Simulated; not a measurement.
Isolated molecules relaxed with PBE0-D4/def2-TZVP; ΔE leaves out vibrations. CBS: MP2 limit from def2 TZ/QZ plus the TZ coupled-cluster correction, frozen cores. Double bonds are as drawn, so ΔE can hold a change between cis and trans. DFT in def2-TZVPP. B3LYP here is the variant with VWN-RPA as its local correlation; programs differ in this. One conformer a species, not always the lowest. Close contacts that the SMILES don't draw, and that count in the energies: Cl···Al 2.57 Å in `O[Si](F)([AlH2])CCl`.

Consider the formal exchange of groups at the Al–C bond: `CO/C(F)=[CH]/[AlH2]` + `O[Si](F)(F)CCl` → `O[Si](F)([AlH2])CCl` + `CO/C(F)=C/F`.

```
             level  ΔE (kcal/mol)  difference from CCSD(T)/CBS
            PBE-D4           61.5                         -9.1
         r2SCAN-D4           70.2                         -0.4
           PBE0-D4           64.9                         -5.7
           ωB97X-V           67.4                         -3.2
            B2PLYP           71.5                          0.9
               PBE           61.7                         -8.9
            r2SCAN           70.3                         -0.3
              PBE0           65.2                         -5.4
             B3LYP           68.8                         -1.8
     HF/def2-TZVPP           76.2                          5.6
    MP2/def2-TZVPP           75.2                          4.6
SCS-MP2/def2-TZVPP           73.7                          3.1
   CCSD/def2-TZVPP           71.4                          0.8
      HF/CBS(def2)           76.8                          6.2
     MP2/CBS(def2)           75.3                          4.7
    CCSD/CBS(def2)           71.5                          0.9
       CCSD(T)/CBS           70.6                            0
```

Largest T1 diagnostic among the species: 0.013.

From PBE to PBE0 (25 % exact exchange), in def2-TZVPP and without D4, ΔE moves by +3.4 kcal/mol. In def2-TZVPP, CCSD(T) changes the Hartree–Fock value by −5.8 kcal/mol (the triples alone add −1.0 kcal/mol) and MP2 changes it by −1.1 kcal/mol.

CCSD(T)/CBS has its own doubt, a few kJ/mol and more with outer-core shells, so smaller differences from it don't rank the levels.

Wall times of runs on species here (9 to 12 atoms): PBE-D4/def2-TZVPP single point (4 runs), 2 to 4.8 s each; PBE0-D4/def2-TZVPP single point (4 runs), 2.4 to 6 s each; r2SCAN-D4/def2-TZVPP single point (4 runs), 4.2 to 9.5 s each; PBE0-D4/def2-TZVP relaxation (4 runs), 26 to 56 s each; PBE0-D4/def2-TZVP vibrational analysis (2 runs), 2.5 to 4.8 min each; CCSD(T)/def2-TZVPP single point (4 runs), 3.4 to 8.5 min each. They ran on 4 threads of Arm Neoverse N1 or Arm Neoverse V1 (where recorded). Some hosts were shared, and the program was a development build.
